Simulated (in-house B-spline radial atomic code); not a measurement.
Radial electron density of Bk+, [Rn] 5f9 7s1. Level of theory: scalar-relativistic (X2C) BLYP, spin-polarised, spherical fractional occupations, Fermi nucleus of rms radius 5.81532 fm; calculated with a radial B-spline atomic code at the basis-set limit.

One-electron X2C: radii and densities carry no picture-change correction, so inner-shell <1/r> comes out high (for 1s by about 2 % at Z = 33, 5 % at 54, 10 % at 75, 30 % at 118) and <r> low.

Columns: r (bohr), 4πr²n(r) (electrons per bohr), bar.

```
0.000206    8.874 ##
0.000261     11.8 ###
 0.00033     15.5 ####
0.000417    20.16 #####
0.000527    26.03 ######
0.000666    33.35 ########
0.000842    42.39 ##########
 0.00106    53.14 ############
 0.00134     66.1 ###############
  0.0017    81.28 ###################
 0.00215    97.85 ######################
 0.00272    115.2 ##########################
 0.00343    131.5 ##############################
 0.00434    145.2 #################################
 0.00549    153.6 ###################################
 0.00694    154.5 ###################################
 0.00877    147.5 ##################################
  0.0111    135.4 ###############################
   0.014    125.3 #############################
  0.0177      126 #############################
  0.0224    143.7 #################################
  0.0283    172.3 #######################################
  0.0358    192.8 ############################################
  0.0453    186.8 ###########################################
  0.0572    161.9 #####################################
  0.0723    152.6 ###################################
  0.0914    174.8 ########################################
   0.116    186.8 ###########################################
   0.146    152.9 ###################################
   0.185    118.8 ###########################
   0.234    131.1 ##############################
   0.295      134 ###############################
   0.373    90.04 #####################
   0.472    53.09 ############
   0.596    46.77 ###########
   0.754    39.81 #########
   0.953    26.55 ######
     1.2    17.49 ####
    1.52    11.31 ###
    1.93    5.918 #
    2.43    2.504 #
    3.08   0.9683 
    3.89   0.4169 
    4.92    0.157 
    6.22  0.03834 
    7.86 0.005071 
    9.94 0.0003071 
    12.6 6.816e-06
```

On this grid the curve has 4 maxima, near 0.00694, 0.0358, 0.116, 0.295 bohr.

The 5f down radial function P(r) = rR(r), positive near the nucleus:

```tsv
r (bohr)	P
0.0177	0.001384
0.0283	0.006654
0.0453	0.02857
0.0723	0.1012
0.116	0.2739
0.185	0.4731
0.295	0.3558
0.472	-0.3013
0.754	-0.9009
1.2	-0.8447
1.93	-0.4659
3.08	-0.1831
4.92	-0.04839
7.86	-0.006238
```

Cost: the calculation behind this took 0.38 s (wall time) on one thread (processor not recorded).
